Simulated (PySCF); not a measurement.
# Nonlinear optical response: SMILES c1c(=O)c1B(F)F, C₃HBF₂O

Geometry (Å), atoms numbered from 1 in this order:
```xyz
8

O    -1.506    1.475    1.416
C    -1.049    0.530    0.848
C    -1.013   -0.809    0.446
C    -0.011   -0.031   -0.003
B     1.285    0.154   -0.813
F     2.458   -0.022   -0.248
F     1.241    0.543   -2.066
H    -1.389   -1.823    0.406
```

The calculation used quadratic response CAM-B3LYP/def2-TZVPD first hyperpolarisability, Taylor convention, gas phase (PySCF 2.14.0). Geometry: PBE0-D3(BJ)/def2-TZVP.

Q: Give β for the processes computed.

A: In 10⁻³⁰ esu, Taylor convention; the vector part is βᵢ = ⅓ Σⱼ (βᵢⱼⱼ + βⱼᵢⱼ + βⱼⱼᵢ); β∥ is 3/5 of the vector part along the dipole, the dipole points from − to +:
| process | λ (nm) | β vector norm | β∥ | β HRS | depolarisation ratio |
| --- | --- | --- | --- | --- | --- |
| static β(0;0,0) | ∞ | 1.56 | -0.86 | 0.73 | 3.64 |
| second harmonic β(−2ω;ω,ω) | 1907 | 1.65 | -0.90 | 0.77 | 3.67 |
| Pockels β(−ω;ω,0) | 1907 | 1.59 | -0.87 | – | – |
| second harmonic β(−2ω;ω,ω) | 1064 | 1.87 | -1.00 | 0.87 | 3.75 |
| Pockels β(−ω;ω,0) | 1064 | 1.65 | -0.90 | – | – |

Q: Which lowest excitations, dipole and polarisabilities go with it?

A: S1 4.15 eV (f = 0.000); S2 5.60 eV (f = 0.000); S3 5.81 eV (f = 0.045); dipole 3.72 D; isotropic α 48.1 au static, 48.2 au at 1907 nm, 48.5 au at 1064 nm, 48.6 au at 953.5 nm, 49.9 au at 532 nm.

The PySCF run behind this (8 atoms in its input) took 18 s of wall time on one thread of AMD EPYC 9R45, with a peak memory of 0.93 GiB. The host was shared, so the time is rough.
